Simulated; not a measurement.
Ti₃C₃⁺. The state is a doublet with charge 1. Geometry PBE0-D4/def2-SVP, that of the neutral singlet; atoms count from 1.

```xyz
6

Ti   -0.2722   -0.3535   -1.9004
Ti    0.2872   -1.4142    0.2822
Ti    0.7864    0.9149    1.2228
C    -0.7367    0.3022   -0.1735
C     0.7577    0.5999   -0.6495
C    -0.8224   -0.0493    1.2185
```

The charge 1 doublet is spin-contaminated (final ⟨S²⟩ up to 1.33, 0.75 for a pure state). The structure comes from a short search, and lower isomers may exist.

(1) Estimate the Mulliken populations from the PBE0/def2-TZVP orbitals of the program.

(2) Where does the spin sit?

(3) And the Mayer bond orders between bonded heavy atoms (over 0.3)?

Results:

(1) 
```tsv
atom	charge (e)	spin (α − β)	d electrons
Ti1	0.61	-0.19	2.62
Ti2	0.54	0.74	2.58
Ti3	0.70	0.75	2.56
C4	-0.12	0.11	–
C5	-0.32	-0.23	–
C6	-0.40	-0.19	–
```
Mulliken values and Mayer orders depend strongly on the basis.

(2) Summed by element: Ti 1.31, C -0.31, of 1 unpaired in all. Largest on single atoms: Ti3 0.75, Ti2 0.74, C5 -0.23.

(3) Ti1–Ti2 1.31 (2.49 Å); Ti1–Ti3 0.33 (3.53 Å); Ti1–C4 1.07 (1.90 Å); Ti1–C5 1.14 (1.88 Å); Ti2–Ti3 1.02 (2.56 Å); Ti2–C4 0.48 (2.05 Å); Ti2–C5 0.39 (2.27 Å); Ti2–C6 0.99 (1.99 Å); Ti3–C4 0.37 (2.16 Å); Ti3–C5 1.14 (1.90 Å); Ti3–C6 1.28 (1.88 Å); C4–C5 0.56 (1.60 Å); C4–C6 1.01 (1.44 Å).
